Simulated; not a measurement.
The numbers below are computed, except where a source is named.
Md I, 101 electrons, occupied as [Rn] 5f13.5 7s1.5 (fractional occupations, a model configuration).

Code: a radial shooting solver on a logarithmic mesh with Libxc functionals. Model: Dirac Kohn-Sham, BLYP, spin-unpolarised, spherical densities, finite nucleus; open shells fill j = l - 1/2 first; Fermi nuclear charge, rms radius 5.89 fm (estimated from 0.836 A^(1/3) + 0.57 fm).

Energy parts (hartree):
part                       energy
total                 -35812.6259
kinetic                46426.9116
electron-nucleus      -94860.9176
Hartree                13195.0104
exchange-correlation    -573.6302

Orbitals (lengths in bohr, moments of r in powers of bohr; <r^-3> diverges for s and p1/2):
| orbital | occ. | eigenvalue (hartree) | <r^-3> | <1/r> | small-component weight |
|---|---|---|---|---|---|
| 1s1/2 | 2 | -5357.018 | - | 146.4 | 1.59e-01 |
| 2s1/2 | 2 | -1037.776 | - | 37.90 | 3.82e-02 |
| 2p1/2 | 2 | -1005.733 | - | 37.99 | 3.85e-02 |
| 2p3/2 | 4 | -779.3684 | 49890 | 25.42 | 3.12e-02 |
| 3s1/2 | 2 | -269.3262 | - | 13.61 | 1.33e-02 |
| 3p1/2 | 2 | -254.2623 | - | 13.55 | 1.33e-02 |
| 3p3/2 | 4 | -200.8466 | 12900 | 10.21 | 1.11e-02 |
| 3d3/2 | 4 | -177.1173 | 2318 | 10.11 | 1.10e-02 |
| 3d5/2 | 6 | -166.9345 | 1679 | 9.510 | 1.05e-02 |
| 4s1/2 | 2 | -72.00144 | - | 5.839 | 5.00e-03 |
| 4p1/2 | 2 | -64.93456 | - | 5.737 | 4.91e-03 |
| 4p3/2 | 4 | -50.36968 | 3584 | 4.593 | 4.07e-03 |
| 4d3/2 | 4 | -39.21439 | 616.9 | 4.421 | 3.85e-03 |
| 4d5/2 | 6 | -36.64388 | 433.0 | 4.209 | 3.66e-03 |
| 4f5/2 | 6 | -21.94066 | 112.9 | 3.973 | 3.31e-03 |
| 4f7/2 | 8 | -21.22235 | 104.2 | 3.894 | 3.23e-03 |
| 5s1/2 | 2 | -16.46307 | - | 2.657 | 1.75e-03 |
| 5p1/2 | 2 | -13.51613 | - | 2.547 | 1.65e-03 |
| 5p3/2 | 4 | -9.70883 | 929.9 | 2.105 | 1.33e-03 |
| 5d3/2 | 4 | -5.39726 | 137.6 | 1.885 | 1.10e-03 |
| 5d5/2 | 6 | -4.83706 | 94.44 | 1.798 | 1.03e-03 |
| 6s1/2 | 2 | -2.16076 | - | 1.092 | 4.15e-04 |
| 6p1/2 | 2 | -1.29058 | - | 0.9631 | 3.28e-04 |
| 6p3/2 | 4 | -0.73452 | 121.1 | 0.7594 | 2.13e-04 |
| 5f5/2 | 6 | -0.13733 | 12.80 | 1.248 | 5.39e-04 |
| 7s1/2 | 1.5 | -0.12989 | - | 0.3162 | 3.34e-05 |
| 5f7/2 | 7.5 | -0.06088 | 11.18 | 1.195 | 5.02e-04 |

The highest occupied level is 5f7/2 at -1.657 eV. The electron density at the nucleus is 1.329e+07 e/bohr^3. Summed over all electrons, <r^2> = 83.79 bohr^2, which gives a Langevin (diamagnetic) susceptibility term of -66.4 x 10^-6 cm^3/mol.

The run behind this took 0.36 s of wall time on one thread (processor not recorded).
